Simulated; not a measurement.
Lr52+, 51 electrons, occupied as [Kr] 4d10 4f5 (the NIST ground configuration). All-electron calculation, scalar-relativistic Kohn-Sham, LB94 model potential, spin-polarised, spherical densities, finite nucleus; open shells are filled with parallel spins first (spin-orbit coupling, left out, can overturn this in heavy ions); Fermi nuclear charge, rms radius 5.95 fm (estimated from 0.836 A^(1/3) + 0.57 fm). Program: a radial shooting solver on a logarithmic mesh with Libxc functionals.

Radial electron density D(r) = 4 pi r^2 rho(r):

| r (bohr) | D(r) (e/bohr) | spin D(r) |
|---|---|---|
| 0.001611 | 68.15 | -0.000257 |
| 0.001816 | 76.50 | -0.000285 |
| 0.002048 | 85.39 | -0.000312 |
| 0.002309 | 94.70 | -0.000339 |
| 0.002603 | 104.3 | -0.000365 |
| 0.002935 | 113.9 | -0.000388 |
| 0.003309 | 123.3 | -0.000408 |
| 0.003731 | 132.2 | -0.000422 |
| 0.004207 | 140.1 | -0.000430 |
| 0.004705 | 146.4 | -0.000432 |
| 0.005305 | 151.5 | -0.000427 |
| 0.005981 | 154.6 | -0.000418 |
| 0.006744 | 155.5 | -0.000407 |
| 0.007604 | 154.2 | -0.000400 |
| 0.008573 | 150.8 | -0.000407 |
| 0.009666 | 146.1 | -0.000437 |
| 0.0109 | 140.8 | -0.000505 |
| 0.01229 | 136.1 | -0.000622 |
| 0.01385 | 133.6 | -0.000792 |
| 0.01562 | 134.5 | -0.00100 |
| 0.01761 | 139.9 | -0.00121 |
| 0.01986 | 150.1 | -0.00131 |
| 0.02221 | 163.2 | -0.00110 |
| 0.02504 | 179.2 | -0.000139 |
| 0.02824 | 194.5 | 0.00242 |
| 0.03184 | 205.6 | 0.00822 |
| 0.0359 | 209.6 | 0.0204 |
| 0.04047 | 205.2 | 0.0451 |
| 0.04563 | 193.8 | 0.0934 |
| 0.05145 | 179.7 | 0.186 |
| 0.05801 | 168.7 | 0.356 |
| 0.06541 | 165.9 | 0.662 |
| 0.07375 | 172.9 | 1.19 |
| 0.08315 | 186.1 | 2.05 |
| 0.09375 | 197.4 | 3.39 |
| 0.1049 | 198.1 | 5.19 |
| 0.1182 | 183.8 | 7.80 |
| 0.1333 | 156.9 | 11.1 |
| 0.1503 | 127.7 | 14.8 |
| 0.1695 | 108.0 | 18.4 |
| 0.1911 | 103.6 | 21.3 |
| 0.2154 | 110.0 | 22.6 |
| 0.2429 | 115.9 | 21.9 |
| 0.2739 | 110.7 | 19.2 |
| 0.3088 | 91.72 | 15.1 |
| 0.3482 | 64.51 | 10.4 |
| 0.3925 | 37.96 | 6.26 |
| 0.4391 | 19.46 | 3.37 |
| 0.495 | 7.776 | 1.46 |
| 0.5582 | 2.475 | 0.519 |
| 0.6293 | 0.6132 | 0.146 |
| 0.7096 | 0.1153 | 0.0318 |
| 0.8 | 0.01596 | 0.00516 |
| 0.902 | 0.001573 | 0.000599 |

D(r) has 4 maxima, at r = 0.00664, 0.0359, 0.0999, 0.247 bohr, and minima at 0.0143, 0.0639, 0.187 bohr, inside which lie 1.80, 10.78, 29.95 electrons.

Timing: the calculation behind this took 0.21 s of wall time on one thread (processor not recorded).
